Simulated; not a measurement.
In(H)(F)2(HOMe) (CH5F2InO), SMILES CO.[F][InH][F] (of its parts, which are bonded in the computed structure), neutral, multiplicity 1.

Geometry: r2SCAN-D4/def2-SVP. The structure was generated by enumeration; whether it is a known compound was not checked. The def2 effective core potentials stand for the cores of In; spin–orbit coupling is left out.

Two levels are set side by side: PBE/def2-SVPD and CAM-B3LYP/def2-SVPD. Energy differences of separate SCF runs at the same geometry; the states with an electron removed or added have multiplicity 2 and 2. Differences are taken from unrounded values.

| quantity | PBE |
|---|---|
| vertical ionisation energy (eV) | 10.80 |
| vertical singlet–triplet gap (eV) | 5.59 |

### Question
These are the PBE values. What does CAM-B3LYP give? (An estimate is asked for; the answer gives what the named calculation found.)

### Answer

```tsv
quantity	CAM-B3LYP	PBE minus CAM-B3LYP
vertical ionisation energy (eV)	11.97	-1.17
vertical singlet–triplet gap (eV)	6.39	-0.80
```
